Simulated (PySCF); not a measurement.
**Which determinant of SiAt lies lowest?**

Unrestricted PBE0; Si aug-cc-pV(D+d)Z, At aug-cc-pVDZ-PP with ECP60; scalar-relativistic core potentials (PySCF 2.14). Outer shells of the fragments: Si 3s2 3p2; At 5d10 6s2 6p5.

Followed along the bond (rough minima from three points):

| 2Ms+1 | unpaired | ⟨S²⟩ at the start | R at minimum (Å) | Te (eV) |
| --- | --- | --- | --- | --- |
| 2 | π ↑ | 0.76 | 2.56 | 0.00 |
| 4 | σ ↑, π ↑↑ | 3.75 | 2.59 | 2.35 |

Solutions found at the starting distance of 2.540 Å, counted from the lowest of them; the search is not exhaustive and high or unbound solutions are not listed, so other states can lie among these:

```json
{"2Ms+1": "2", "unpaired": "π ↑", "term": "²Π", "E (eV)": "0.00", "⟨S²⟩": "0.76", "⟨Lz²⟩": "1.01", "μ (D)": "-0.32"}
{"2Ms+1": "4", "unpaired": "σ ↑, π ↑↑", "term": "⁴Σ⁻", "E (eV)": "2.36", "⟨S²⟩": "3.75", "⟨Lz²⟩": "0.00", "μ (D)": "0.55"}
{"2Ms+1": "2", "unpaired": "σ ↑", "term": "²Σ⁺", "E (eV)": "2.47", "⟨S²⟩": "0.76", "⟨Lz²⟩": "0.00", "μ (D)": "-1.04"}
{"2Ms+1": "2", "unpaired": "σ ↑, π ↑↓", "term": "mixed", "E (eV)": "3.09", "⟨S²⟩": "1.77", "⟨Lz²⟩": "2.02", "μ (D)": "1.05"}
{"2Ms+1": "4", "unpaired": "π ↑↑↑", "term": "⁴Π", "E (eV)": "3.13", "⟨S²⟩": "3.76", "⟨Lz²⟩": "1.00", "μ (D)": "3.77"}
{"2Ms+1": "2", "unpaired": "σ ↓, π ↑↑", "term": "mixed", "E (eV)": "3.15", "⟨S²⟩": "1.78", "⟨Lz²⟩": "0.00", "μ (D)": "1.26"}
{"2Ms+1": "2", "unpaired": "π ↑↑↓", "term": "mixed", "E (eV)": "3.42", "⟨S²⟩": "1.77", "⟨Lz²⟩": "3.03", "μ (D)": "3.80"}
{"2Ms+1": "2", "unpaired": "σ ↑", "term": "mixed", "E (eV)": "4.00", "⟨S²⟩": "0.76", "⟨Lz²⟩": "2.00", "μ (D)": "1.35"}
{"2Ms+1": "4", "unpaired": "σ ↑↑, π ↑", "term": "⁴Π", "E (eV)": "4.57", "⟨S²⟩": "3.76", "⟨Lz²⟩": "1.01", "μ (D)": "-0.35"}
{"2Ms+1": "4", "unpaired": "σ ↑, π ↑↑", "term": "mixed", "E (eV)": "5.08", "⟨S²⟩": "3.76", "⟨Lz²⟩": "2.01", "μ (D)": "1.80"}
```

A term symbol is given only where ⟨S²⟩ and ⟨Lz²⟩ are close to those of a pure state; real π, δ and φ orbitals otherwise mix terms. A positive dipole means Si(−)At(+).

These are scalar-relativistic numbers at best; spin–orbit coupling would shift them, the dissociation energy most. Counting both spins, an empty level lies below a filled one in some of these solutions, because spin and occupation are held.

Time and hardware: the PySCF run behind this (2 atoms in its input) took 18 s of wall time on one thread (processor not recorded).
